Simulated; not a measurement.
The numbers below are computed, except where a source is named.
Np LVII, configuration [Kr] 4d1 (the NIST ground configuration).

Level of theory: non-relativistic Kohn-Sham, LDA (Slater exchange, Perdew-Wang correlation), spin-unpolarised, spherical densities, point nucleus; relativity is left out, which matters for an element this heavy (a radial shooting solver on a logarithmic mesh with Libxc functionals).

Energy parts (eV):
total: -650109.53
kinetic: 650008.82
electron-nucleus: -1412423.15
Hartree: 120612.41
exchange-correlation: -8307.63

Orbitals (lengths in bohr, moments of r in powers of bohr):
[
 {"orbital": "1s", "occ.": "2", "eigenvalue (eV)": "-105769.2", "<r>": "0.01627"},
 {"orbital": "2s", "occ.": "2", "eigenvalue (eV)": "-20924.15", "<r>": "0.06796"},
 {"orbital": "2p", "occ.": "6", "eigenvalue (eV)": "-20361.90", "<r>": "0.05729"},
 {"orbital": "3s", "occ.": "2", "eigenvalue (eV)": "-7440.605", "<r>": "0.1663"},
 {"orbital": "3p", "occ.": "6", "eigenvalue (eV)": "-7175.629", "<r>": "0.1574"},
 {"orbital": "3d", "occ.": "10", "eigenvalue (eV)": "-6690.257", "<r>": "0.1360"},
 {"orbital": "4s", "occ.": "2", "eigenvalue (eV)": "-3655.379", "<r>": "0.3216"},
 {"orbital": "4p", "occ.": "6", "eigenvalue (eV)": "-3534.296", "<r>": "0.3163"},
 {"orbital": "4d", "occ.": "1", "eigenvalue (eV)": "-3320.475", "<r>": "0.3020"}
]

The highest occupied level is 4d at -3320.5 eV. Summed over all electrons, <r^2> = 1.498 bohr^2, which gives a Langevin (diamagnetic) susceptibility term of -1.19 x 10^-6 cm^3/mol. The electron density at the nucleus is 5.808e+05 e/bohr^3. Virial ratio -V/T = 2.00015.

Cost: the calculation behind this needed 0.06 s (wall time) on one thread (processor not recorded).
